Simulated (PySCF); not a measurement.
# Computed properties of Ga(F)2(OH)(OH2) (F2GaH3O2), SMILES O.[OH][Ga]([F])[F] (of its parts, which are bonded in the computed structure), neutral, multiplicity 1

Ga(F)2(OH)(OH2) (F2GaH3O2), SMILES O.[F][Ga]([F])[OH] (of its parts, which are bonded in the computed structure), neutral, multiplicity 1. The structure is a stationary point at PBE0-D3(BJ)/def2-SVP. The structure was generated by enumeration; whether it is a known compound was not checked. The values are those of a single conformer. All values are computed for the isolated molecule unless a solvent is named; none is compared with measurement here.

**Structure.** All 18 harmonic modes at PBE0-D3(BJ)/def2-SVP (PySCF) are real, so it is a minimum.

**Vibrations.** The strongest infrared lines (harmonic, unscaled, degenerate partners summed) lie at 586 cm⁻¹ (320 km/mol, H 75 %, O 19 %), 3872 cm⁻¹ (195 km/mol, H 93 %), 739 cm⁻¹ (133 km/mol, O 35 %, F 31 %, Ga 28 %). The softest mode is at 73 cm⁻¹ and the zero-point energy is 27.2 kcal/mol.

**Electronic structure.** ωB97X/def2-TZVP (PySCF) places the frontier levels at -11.67 and 1.30 eV, a gap of 12.97 eV, and gives a dipole moment of 3.85 D and a mean polarisability of 32.4 bohr³. PBE/def2-TZVP (PySCF) at the same geometry gives -7.31 and -1.77 eV, so its gap is 7.43 eV narrower. An orbital gap is neither the optical nor the fundamental gap.

**Excitations.** TDDFT-B3LYP/def2-SVPD (PySCF) has S1 at 6.38 eV (194 nm, f = 0.038, weak); the most intense of the 10 singlets computed lies at 7.15 eV (f = 0.07). T1 (TDA) is at 6.04 eV. TDDFT-PBE/def2-SVPD (PySCF) puts S1 at 5.60 eV. No vertical singlet excitation falls in the visible range (under 3.1 eV).

**NMR.** GIAO shifts at KT2/pcSseg-1 (PySCF) (non-relativistic, atoms alike by connectivity averaged): ¹H from 1.2 to 3.2 ppm against TMS; ¹⁹F at -226.5 ppm against CFCl3.
